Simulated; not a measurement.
## Molecular dynamics of C2H5FOSi

Input file:

```yaml
crystal:
  periodic: [false, false, false]
  atoms:
    - { symbol: F, position_ang: [-1.795951, 1.542978, 1.300087] }
    - { symbol: Si, position_ang: [-0.385614, 0.745504, 1.209976] }
    - { symbol: C, position_ang: [-0.494923, -0.617664, -0.022991] }
    - { symbol: C, position_ang: [0.705942, -0.90397, -0.815932] }
    - { symbol: O, position_ang: [-0.04862, 0.050389, -1.591517] }
    - { symbol: H, position_ang: [0.672963, 1.776899, 0.890391] }
    - { symbol: H, position_ang: [-0.128457, 0.082148, 2.539921] }
    - { symbol: H, position_ang: [-0.966765, -0.412888, -1.611521] }
    - { symbol: H, position_ang: [0.839852, -1.895195, -1.302531] }
    - { symbol: H, position_ang: [1.684773, -0.4194, -0.592881] }
magnetization:
  spin_polarized: true
basis:
  gaussian: { orbitals: def2-SVP }
hamiltonian:
  xc: lda
md:
  timestep: 0.5
  n_steps: 200
  ensemble: nve
  temperature: 100.0
  initial_velocities: maxwell_boltzmann
  seed: 10665
```

Run as:

```bash
$ dft run input.yaml --threads 2 --pin off --max-ram 3072MiB --backend cpu --events-out ev --progress --plain --runs-dir out
```

It starts at the highest image of a converged band. Of that band: Beside the main top the profile has a ripple of under 15 meV (maxima at images 2, 6), which may be a very shallow well or noise. Neighbouring images differ by up to 2.3 eV, so the band resolves the path poorly. The top lies less than 8 meV above the higher end, about what the thresholds resolve: that end is a shoulder or a very shallow well. A vibrational analysis at the climbing image gives one clearly imaginary mode, 342i cm⁻¹: a first-order saddle point.

Output, in part (one step line in 7, the closing report, with atoms numbered from 0):

```
md step     0: t =     0.00 fs  T =   100.0 K  F+E_penalty+E_count = -14702.58654241 eV  E_kin = 0.103408 eV  conserved = -14702.48313441 eV  (31 SCF iters)
md step     7: t =     3.50 fs  T =    69.4 K  F+E_penalty+E_count = -14702.55451001 eV  E_kin = 0.071743 eV  conserved = -14702.48276723 eV  (26 SCF iters)
md step    14: t =     7.00 fs  T =    56.4 K  F+E_penalty+E_count = -14702.54115307 eV  E_kin = 0.058322 eV  conserved = -14702.48283084 eV  (35 SCF iters)
md step    21: t =    10.50 fs  T =    64.5 K  F+E_penalty+E_count = -14702.54974611 eV  E_kin = 0.066727 eV  conserved = -14702.48301910 eV  (35 SCF iters)
md step    28: t =    14.00 fs  T =    61.4 K  F+E_penalty+E_count = -14702.54623609 eV  E_kin = 0.063501 eV  conserved = -14702.48273503 eV  (28 SCF iters)
md step    35: t =    17.50 fs  T =    69.6 K  F+E_penalty+E_count = -14702.55493198 eV  E_kin = 0.071994 eV  conserved = -14702.48293837 eV  (35 SCF iters)
md step    42: t =    21.00 fs  T =    62.5 K  F+E_penalty+E_count = -14702.54760736 eV  E_kin = 0.064657 eV  conserved = -14702.48294991 eV  (35 SCF iters)
md step    49: t =    24.50 fs  T =    47.9 K  F+E_penalty+E_count = -14702.53229718 eV  E_kin = 0.049551 eV  conserved = -14702.48274623 eV  (28 SCF iters)
md step    56: t =    28.00 fs  T =    53.6 K  F+E_penalty+E_count = -14702.53846267 eV  E_kin = 0.055466 eV  conserved = -14702.48299648 eV  (35 SCF iters)
md step    63: t =    31.50 fs  T =    37.9 K  F+E_penalty+E_count = -14702.52197571 eV  E_kin = 0.039146 eV  conserved = -14702.48282977 eV  (27 SCF iters)
md step    70: t =    35.00 fs  T =    33.4 K  F+E_penalty+E_count = -14702.51735952 eV  E_kin = 0.034516 eV  conserved = -14702.48284312 eV  (34 SCF iters)
md step    77: t =    38.50 fs  T =    49.6 K  F+E_penalty+E_count = -14702.53438658 eV  E_kin = 0.051314 eV  conserved = -14702.48307306 eV  (35 SCF iters)
md step    84: t =    42.00 fs  T =    32.3 K  F+E_penalty+E_count = -14702.51618185 eV  E_kin = 0.033438 eV  conserved = -14702.48274348 eV  (26 SCF iters)
md step    91: t =    45.50 fs  T =    31.7 K  F+E_penalty+E_count = -14702.51573516 eV  E_kin = 0.032777 eV  conserved = -14702.48295819 eV  (35 SCF iters)
md step    98: t =    49.00 fs  T =    21.4 K  F+E_penalty+E_count = -14702.50508944 eV  E_kin = 0.022118 eV  conserved = -14702.48297176 eV  (26 SCF iters)
md step   105: t =    52.50 fs  T =    18.3 K  F+E_penalty+E_count = -14702.50164731 eV  E_kin = 0.018908 eV  conserved = -14702.48273890 eV  (27 SCF iters)
md step   112: t =    56.00 fs  T =    49.7 K  F+E_penalty+E_count = -14702.53443158 eV  E_kin = 0.051416 eV  conserved = -14702.48301532 eV  (34 SCF iters)
md step   119: t =    59.50 fs  T =    45.8 K  F+E_penalty+E_count = -14702.53025583 eV  E_kin = 0.047408 eV  conserved = -14702.48284757 eV  (27 SCF iters)
md step   126: t =    63.00 fs  T =    41.4 K  F+E_penalty+E_count = -14702.52560170 eV  E_kin = 0.042769 eV  conserved = -14702.48283262 eV  (28 SCF iters)
md step   133: t =    66.50 fs  T =    47.4 K  F+E_penalty+E_count = -14702.53201679 eV  E_kin = 0.049024 eV  conserved = -14702.48299239 eV  (35 SCF iters)
md step   140: t =    70.00 fs  T =    44.3 K  F+E_penalty+E_count = -14702.52852156 eV  E_kin = 0.045759 eV  conserved = -14702.48276282 eV  (27 SCF iters)
md step   147: t =    73.50 fs  T =    53.7 K  F+E_penalty+E_count = -14702.53839797 eV  E_kin = 0.055518 eV  conserved = -14702.48288000 eV  (35 SCF iters)
md step   154: t =    77.00 fs  T =    62.8 K  F+E_penalty+E_count = -14702.54795413 eV  E_kin = 0.064976 eV  conserved = -14702.48297844 eV  (35 SCF iters)
md step   161: t =    80.50 fs  T =    60.4 K  F+E_penalty+E_count = -14702.54517977 eV  E_kin = 0.062424 eV  conserved = -14702.48275614 eV  (26 SCF iters)
md step   168: t =    84.00 fs  T =    75.2 K  F+E_penalty+E_count = -14702.56070529 eV  E_kin = 0.077734 eV  conserved = -14702.48297123 eV  (34 SCF iters)
md step   175: t =    87.50 fs  T =    69.0 K  F+E_penalty+E_count = -14702.55426565 eV  E_kin = 0.071342 eV  conserved = -14702.48292322 eV  (34 SCF iters)
md step   182: t =    91.00 fs  T =    58.2 K  F+E_penalty+E_count = -14702.54294967 eV  E_kin = 0.060156 eV  conserved = -14702.48279377 eV  (26 SCF iters)
md step   189: t =    94.50 fs  T =    73.9 K  F+E_penalty+E_count = -14702.55944680 eV  E_kin = 0.076454 eV  conserved = -14702.48299264 eV  (35 SCF iters)
md step   196: t =    98.00 fs  T =    77.4 K  F+E_penalty+E_count = -14702.56291731 eV  E_kin = 0.080055 eV  conserved = -14702.48286253 eV  (27 SCF iters)
md step   200: t =   100.00 fs  T =    86.6 K  F+E_penalty+E_count = -14702.57253061 eV  E_kin = 0.089542 eV  conserved = -14702.48298860 eV  (43 SCF iters)
Total energy: -14702.57256208 eV, -540.3095758947 hartree
Atom 0 at    -1.816286     1.514651     1.306989 Å, force     0.055002    -0.001638     0.013934 eV/Å
Atom 1 at    -0.375136     0.770689     1.208854 Å, force    -0.167090    -0.282132    -0.012534 eV/Å
Atom 2 at    -0.483806    -0.605416    -0.011470 Å, force    -0.169841     0.293635     0.101216 eV/Å
Atom 3 at     0.673247    -0.947699    -0.823269 Å, force     0.528915    -0.260901    -0.327143 eV/Å
Atom 4 at    -0.024775     0.065570    -1.590474 Å, force    -0.339210    -0.333631     0.009653 eV/Å
Atom 5 at     0.632720     1.848988     0.940139 Å, force     0.119018     0.122725    -0.103055 eV/Å
Atom 6 at    -0.074522     0.094848     2.518909 Å, force    -0.035106    -0.025688     0.100355 eV/Å
Atom 7 at    -0.935271    -0.359377    -1.734810 Å, force     0.310136     0.178492     0.045528 eV/Å
Atom 8 at     0.748052    -1.948758    -1.336292 Å, force    -0.077035     0.343846     0.190407 eV/Å
Atom 9 at     1.701368    -0.537804    -0.629809 Å, force    -0.224789    -0.034707    -0.018362 eV/Å
Dipole moment:     0.451827    -0.282461    -0.415159 e Å
```

The run went to its last step. The conserved energy stayed within 0.045 meV per atom of its start (net change 0.014 meV per atom), so the integration is sound. A run of 0.1 ps of so small a system gives no equilibrium averages. The orbitals stay closed-shell, which can raise the energy where a bond breaks towards radicals; this wasn't checked here.

Between its relaxed ends the band would form O5–H8 and break C3–H8. These pairs go: O5–H8 1.03 → 1.02 Å, C3–H8 1.67 → 1.80 Å. In the last frame they stand as after the step (other bonds may differ from the relaxed reactants and products). It ends as one piece, C2H5FOSi. Pairs count as bonded within 1.25 times the sum of covalent radii (0.12 Å more for H–H).

Last frame:

```xyz
10
Properties=species:S:1:pos:R:3
F -1.816 1.515 1.307
Si -0.375 0.771 1.209
C -0.484 -0.605 -0.011
C 0.673 -0.948 -0.823
O -0.025 0.066 -1.591
H 0.633 1.849 0.940
H -0.074 0.095 2.519
H -0.935 -0.359 -1.735
H 0.748 -1.949 -1.336
H 1.701 -0.538 -0.630
```

Run time: 4.2 min on 2 threads of Arm Neoverse V2, on a shared host, peak memory 0.14 GiB.
